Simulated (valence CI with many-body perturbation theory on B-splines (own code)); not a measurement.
## Ds¹⁰⁵⁺: electric-dipole lines

Computed by configuration interaction combined with many-body perturbation theory (CI+MBPT): three valence electrons over a frozen Dirac-Fock core [He], a basis of 11 s, 11 p, 9 d, 7 f, 5 g, 2 h, 1 i functions for each j, with the one-electron correlation potential Σ1 (screened to all orders), the two-electron term Σ2, the three-electron term Σ3, Breit, model QED; selected single and double excitations, second order for the rest (own B-spline code, finite nucleus).

The last digits are not significant, and no measured levels were compared; by estimate large intervals hold to a few tenths of a per cent, small ones and those within an open d or f shell to about a per cent.

Lines 151 to 200 of 277 in falling wavelength, among levels below 42030 eV, chosen from the strongest by gf and those to the six lowest levels. Wavelengths and rates use the calculated energies. Electric multipoles are in the length gauge, E1 and E2 with the static RPA response of the core. Weak lines are less certain than strong ones. Lines between different terms over intervals too small for the method are left out, as are lines whose strength nearly cancels.

Levels are named by their leading jj configuration (3d3/2^4 stands for four electrons in 3d with j = 3/2), which in mixed levels can hold well under half, so a name can repeat and another be missing. Letters in brackets count levels of one name in rising energy.

```
λ vac (Å)                       Upper                       Lower   A (s⁻¹)  S (a.u.) with core polarisation  S without
    1.121       (2p1/2 2p3/2^2) J=1/2  (2s 2p1/2 2p3/2) J=3/2 [a]  9.10e+12                         1.26e-05   1.26e-05
   0.6635          (2s^2 3p1/2) J=1/2  (2s 2p1/2 2p3/2) J=3/2 [b]  3.95e+13                         1.14e-05   1.14e-05
   0.6579     (2s 2p1/2 3s) J=1/2 [a]  (2s 2p1/2 2p3/2) J=3/2 [b]  1.23e+14                         3.46e-05   3.46e-05
   0.6569         (2s 2p1/2 3s) J=3/2  (2s 2p1/2 2p3/2) J=3/2 [b]  3.21e+14                         1.80e-04   1.79e-04
   0.6551          (2p1/2^2 3s) J=1/2       (2p1/2^2 2p3/2) J=3/2  2.04e+15                         5.65e-04   5.65e-04
   0.6542     (2s 2p1/2 3s) J=1/2 [b]  (2s 2p1/2 2p3/2) J=3/2 [b]  1.21e+15                         3.34e-04   3.34e-04
   0.6533      (2p1/2 2p3/2 3s) J=5/2       (2p1/2 2p3/2^2) J=5/2  9.63e+14                         7.95e-04   7.95e-04
   0.6533  (2p1/2 2p3/2 3s) J=3/2 [a]       (2p1/2 2p3/2^2) J=3/2  9.03e+14                         4.97e-04   4.97e-04
   0.6529  (2p1/2 2p3/2 3s) J=3/2 [b]       (2p1/2 2p3/2^2) J=5/2  1.49e+15                         8.17e-04   8.16e-04
   0.6527      (2p1/2 2p3/2 3s) J=1/2       (2p1/2 2p3/2^2) J=3/2  1.67e+15                         4.60e-04   4.59e-04
   0.6519         (2s 2p3/2 3s) J=1/2          (2s 2p3/2^2) J=3/2  1.73e+15                         4.73e-04   4.73e-04
   0.6518         (2s 2p1/2 3s) J=3/2      (2s 2p1/2 2p3/2) J=5/2  1.57e+15                         8.55e-04   8.55e-04
   0.6516     (2s 2p1/2 3s) J=1/2 [a]  (2s 2p1/2 2p3/2) J=3/2 [a]  1.80e+15                         4.92e-04   4.92e-04
   0.6512     (2s 2p3/2 3s) J=3/2 [b]          (2s 2p3/2^2) J=3/2  9.13e+14                         4.98e-04   4.97e-04
   0.6512         (2s 2p3/2 3s) J=5/2          (2s 2p3/2^2) J=5/2  9.80e+14                         8.01e-04   8.01e-04
   0.6509             (2s^2 3s) J=1/2          (2s^2 2p3/2) J=3/2  2.06e+15                         5.60e-04   5.60e-04
   0.6505         (2s 2p1/2 3s) J=3/2  (2s 2p1/2 2p3/2) J=3/2 [a]  1.34e+14                         7.26e-05   7.26e-05
   0.6493     (2s 2p3/2 3s) J=3/2 [a]          (2s 2p3/2^2) J=5/2  1.56e+15                         8.40e-04   8.40e-04
   0.5603  (2s 2p1/2 3d3/2) J=3/2 [a]  (2s 2p1/2 2p3/2) J=3/2 [b]  5.94e+14                         2.06e-04   2.07e-04
   0.5595      (2s 2p1/2 3d3/2) J=5/2  (2s 2p1/2 2p3/2) J=3/2 [b]  1.23e+14                         6.36e-05   6.36e-05
   0.5591       (2p1/2^2 3d3/2) J=3/2       (2p1/2^2 2p3/2) J=3/2  1.34e+15                         4.62e-04   4.62e-04
   0.5590  (2s 2p1/2 3d3/2) J=3/2 [b]  (2s 2p1/2 2p3/2) J=3/2 [b]  2.83e+14                         9.76e-05   9.76e-05
   0.5588      (2s 2p1/2 3d3/2) J=1/2  (2s 2p1/2 2p3/2) J=3/2 [b]  4.09e+14                         7.04e-05   7.04e-05
   0.5566  (2s 2p1/2 3d3/2) J=3/2 [a]      (2s 2p1/2 2p3/2) J=5/2  2.36e+13                         8.04e-06   8.04e-06
   0.5558      (2s 2p1/2 3d3/2) J=5/2      (2s 2p1/2 2p3/2) J=5/2  1.19e+15                         6.05e-04   6.05e-04
   0.5557  (2s 2p1/2 3d3/2) J=3/2 [a]  (2s 2p1/2 2p3/2) J=3/2 [a]  6.94e+14                         2.35e-04   2.35e-04
   0.5553  (2s 2p1/2 3d3/2) J=3/2 [b]      (2s 2p1/2 2p3/2) J=5/2  3.04e+14                         1.03e-04   1.03e-04
   0.5549      (2s 2p1/2 3d3/2) J=5/2  (2s 2p1/2 2p3/2) J=3/2 [a]  7.03e+13                         3.56e-05   3.56e-05
   0.5549          (2s^2 3d3/2) J=3/2          (2s^2 2p3/2) J=3/2  1.37e+15                         4.61e-04   4.61e-04
   0.5544  (2s 2p1/2 3d3/2) J=3/2 [b]  (2s 2p1/2 2p3/2) J=3/2 [a]  5.30e+14                         1.78e-04   1.78e-04
   0.5542      (2s 2p1/2 3d3/2) J=1/2  (2s 2p1/2 2p3/2) J=3/2 [a]  1.79e+14                         3.00e-05   3.00e-05
   0.5444  (2s 2p1/2 3d5/2) J=5/2 [a]  (2s 2p1/2 2p3/2) J=3/2 [b]  8.20e+14                         3.92e-04   3.92e-04
   0.5433  (2s 2p1/2 3d5/2) J=5/2 [b]  (2s 2p1/2 2p3/2) J=3/2 [b]  6.32e+15                         3.00e-03   3.00e-03
   0.5432       (2p1/2^2 3d5/2) J=5/2       (2p1/2^2 2p3/2) J=3/2  8.00e+15                         3.80e-03   3.80e-03
   0.5432      (2s 2p1/2 3d5/2) J=3/2      (2s 2p1/2 2p3/2) J=1/2  6.03e+15                         1.91e-03   1.91e-03
   0.5431      (2s 2p1/2 3d5/2) J=3/2  (2s 2p1/2 2p3/2) J=3/2 [b]  1.38e+15                         4.36e-04   4.36e-04
   0.5409  (2s 2p1/2 3d5/2) J=5/2 [a]      (2s 2p1/2 2p3/2) J=5/2  9.91e+13                         4.64e-05   4.64e-05
   0.5402      (2s 2p1/2 3d5/2) J=7/2      (2s 2p1/2 2p3/2) J=5/2  8.09e+15                         5.04e-03   5.04e-03
   0.5401  (2s 2p1/2 3d5/2) J=5/2 [a]  (2s 2p1/2 2p3/2) J=3/2 [a]  7.21e+15                         3.36e-03   3.37e-03
   0.5398  (2s 2p1/2 3d5/2) J=5/2 [b]      (2s 2p1/2 2p3/2) J=5/2  1.16e+15                         5.42e-04   5.42e-04
   0.5396      (2s 2p1/2 3d5/2) J=3/2      (2s 2p1/2 2p3/2) J=5/2  7.71e+13                         2.39e-05   2.39e-05
   0.5393          (2s^2 3d5/2) J=5/2          (2s^2 2p3/2) J=3/2  8.16e+15                         3.79e-03   3.79e-03
   0.5389  (2s 2p1/2 3d5/2) J=5/2 [b]  (2s 2p1/2 2p3/2) J=3/2 [a]  5.60e+14                         2.60e-04   2.60e-04
   0.5387      (2s 2p1/2 3d5/2) J=3/2  (2s 2p1/2 2p3/2) J=3/2 [a]  5.19e+14                         1.60e-04   1.60e-04
   0.4324     (2s 2p1/2 4s) J=1/2 [a]  (2s 2p1/2 2p3/2) J=3/2 [b]  9.68e+13                         7.72e-06   7.72e-06
   0.4319         (2s 2p1/2 4s) J=3/2  (2s 2p1/2 2p3/2) J=3/2 [b]  1.05e+14                         1.67e-05   1.67e-05
   0.4316     (2s 2p1/2 4s) J=1/2 [b]  (2s 2p1/2 2p3/2) J=3/2 [b]  3.61e+14                         2.87e-05   2.87e-05
   0.4297     (2s 2p1/2 4s) J=1/2 [a]  (2s 2p1/2 2p3/2) J=3/2 [a]  6.15e+14                         4.82e-05   4.81e-05
   0.4297         (2s 2p1/2 4s) J=3/2      (2s 2p1/2 2p3/2) J=5/2  5.53e+14                         8.66e-05   8.66e-05
   0.4292             (2s^2 4s) J=1/2          (2s^2 2p3/2) J=3/2  7.36e+14                         5.75e-05   5.74e-05
```

Cost: the run behind this took 1.7 min of wall time on one thread of Intel Xeon Platinum 8488C (Sapphire Rapids). The host was shared with other jobs.
